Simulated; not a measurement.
A set of 12 reactions (redistribution), with CCSD(T)/CBS values in kJ/mol:

| reaction | ΔE |
| --- | --- |
| `B[BH][GeH3]` + `[SiH3][SiH2]N[SiH2]Cl` → `[SiH3][SiH2][BH][GeH3]` + `BN[SiH2]Cl` | -72.3 |
| `[GeH3][SbH2]` + `C[SiH2]CB(F)F` → `FB(F)[CH2][SbH2]` + `C[SiH2][GeH3]` | 51.1 |
| `COB(C)[SeH]` + `CC[N](C)[Ge]([CH3])([F])[O]C` → `CB(F)[SeH]` + `CC[N](C)[Ge]([CH3])([O]C)[O]C` | 30.8 |
| `[CH3][GeH2][BH][AlH2]` + `CC[SeH]` → `[AlH2][BH]C[SeH]` + `[CH3][GeH2][CH3]` | -53.7 |
| `[OH][Ge]([OH])([OH])[Cl]` + `[CH3][V](=[NH])([F])[F]` → `[CH3][Ge]([OH])([OH])[OH]` + `[NH]=[V]([F])([F])[Cl]` | -59.0 |
| `C[O][Zn][OH]` + `[OH][SnH2][SH]` → `[OH][Zn][SH]` + `C[O][SnH2][OH]` | -25.3 |
| `[F][GeH2][GeH3]` + `[GeH3][GeH2][GeH2][GeH2][GeH3]` → `[GeH3][GeH2][GeH2][GeH2][GeH2][GeH3]` + `[F][GeH3]` | -14.1 |
| `COB(C)[SeH]` + `Cl[Si](Cl)(Cl)Cl` → `CB(Cl)[SeH]` + `CO[Si](Cl)(Cl)Cl` | 21.1 |
| `C[O][Al]([OH])[O][SiH3]` + `[OH][GeH2][SiH3]` → `C[O][Al]([OH])[SiH3]` + `[OH][GeH2][O][SiH3]` | 98.8 |
| `C[SiH2][Se]C` + `[SiH3][AlH][SH]` → `C[Se][SiH2]S` + `[CH3][AlH][SiH3]` | 62.9 |
| `B[BH][GeH3]` + `N=C(O)[SiH2][SiH3]` → `[SiH3][SiH2][GeH3]` + `BBC(=N)O` | -12.1 |
| `[CH3][GeH2][BH][AlH2]` + `C=[N][GeH3]` → `C=[N][GeH2][CH3]` + `[AlH2][BH][GeH3]` | -8.8 |

Isolated molecules relaxed with PBE0-D4/def2-TZVP; ΔE leaves out vibrations. CBS: MP2 limit from def2 TZ/QZ plus the TZ coupled-cluster correction, frozen cores. Functionals use def2-TZVPP. B3LYP here is the variant with VWN-RPA as its local correlation; programs differ in this. def2 core potentials past Kr. For Ge, Sb, Se, Sn, V outer-core shells are correlated without core-valence functions, which leaves a few kJ/mol of doubt a bond. Scalar relativity is left out up to krypton. One conformer a species, not always the lowest. Close contacts that the SMILES don't draw, and that count in the energies: Se···Al 2.75 Å in `[AlH2][BH]C[SeH]`.

Give the mean, mean absolute and largest difference (level minus CCSD(T)/CBS, kJ/mol) for: PBE-D4, PBE0-D4, ωB97M-V, B2PLYP, r2SCAN, PBE0, B3LYP, HF/def2-TZVPP, MP2/def2-TZVPP, SCS-MP2/def2-TZVPP, CCSD/def2-TZVPP, CCSD(T)/def2-TZVPP, HF/CBS(def2), CCSD/CBS(def2). (Best estimate.)

The calculation gave: 
```json
{"level": "PBE-D4", "mean": "-1.4", "mean absolute": "4.1", "largest": "-10.2"}
{"level": "PBE0-D4", "mean": "-0.4", "mean absolute": "2.4", "largest": "-4.4"}
{"level": "ωB97M-V", "mean": "1.2", "mean absolute": "2.6", "largest": "7.1"}
{"level": "B2PLYP", "mean": "-0.2", "mean absolute": "3.5", "largest": "-17.7"}
{"level": "r2SCAN", "mean": "0.7", "mean absolute": "2.9", "largest": "-7.3"}
{"level": "PBE0", "mean": "0.5", "mean absolute": "2.9", "largest": "8.5"}
{"level": "B3LYP", "mean": "2.3", "mean absolute": "3.7", "largest": "13.2"}
{"level": "HF/def2-TZVPP", "mean": "4.8", "mean absolute": "9.0", "largest": "25.7"}
{"level": "MP2/def2-TZVPP", "mean": "-3.5", "mean absolute": "5.2", "largest": "-33.5"}
{"level": "SCS-MP2/def2-TZVPP", "mean": "-2.0", "mean absolute": "3.5", "largest": "-21.7"}
{"level": "CCSD/def2-TZVPP", "mean": "0.7", "mean absolute": "2.6", "largest": "10.0"}
{"level": "CCSD(T)/def2-TZVPP", "mean": "-0.9", "mean absolute": "2.2", "largest": "5.2"}
{"level": "HF/CBS(def2)", "mean": "5.4", "mean absolute": "9.2", "largest": "25.7"}
{"level": "CCSD/CBS(def2)", "mean": "1.6", "mean absolute": "2.2", "largest": "9.0"}
```

The largest T1 diagnostic in the set is 0.030, for `[NH]=[V]([F])([F])[Cl]` (customary mark 0.02).

CCSD(T)/CBS is a level of theory with its own doubt, and the functionals carry their triple-zeta basis error, so these figures describe this set and don't rank the functionals.

Wall-clock times of runs on species here (5 to 27 atoms): PBE-D4/def2-TZVPP single point (45 runs), 1.4 to 12 s each on 2 to 11 threads, plus one NVIDIA H100 GPU for 6 of the runs; PBE0-D4/def2-TZVPP single point (45 runs), 1.6 to 8 s each on 2 to 11 threads, plus one NVIDIA H100 GPU for 6 of the runs; B97M-V/def2-TZVPP single point (34 runs), 2.1 to 15 s each on 2 to 11 threads, plus one NVIDIA H100 GPU for 5 of the runs; PBE0-D4/def2-TZVP relaxation (45 runs), 8.5 s to 1.8 min each on 2 to 11 threads, plus one NVIDIA H100 GPU for 8 of the runs; CCSD(T)/def2-TZVPP single point (43 runs), 2.8 s to 8.8 min each on 2 to 11 threads, plus one NVIDIA H100 GPU for 9 of the runs; PBE0-D4/def2-TZVP vibrational analysis (30 runs), 36 s to 6.3 min each on 2 to 4 threads, plus one NVIDIA H100 GPU for one of the runs. They ran on various AMD EPYC, Arm Neoverse and Intel Xeon processors (where recorded). Some hosts and some GPUs were shared with other jobs. The program was a development build.
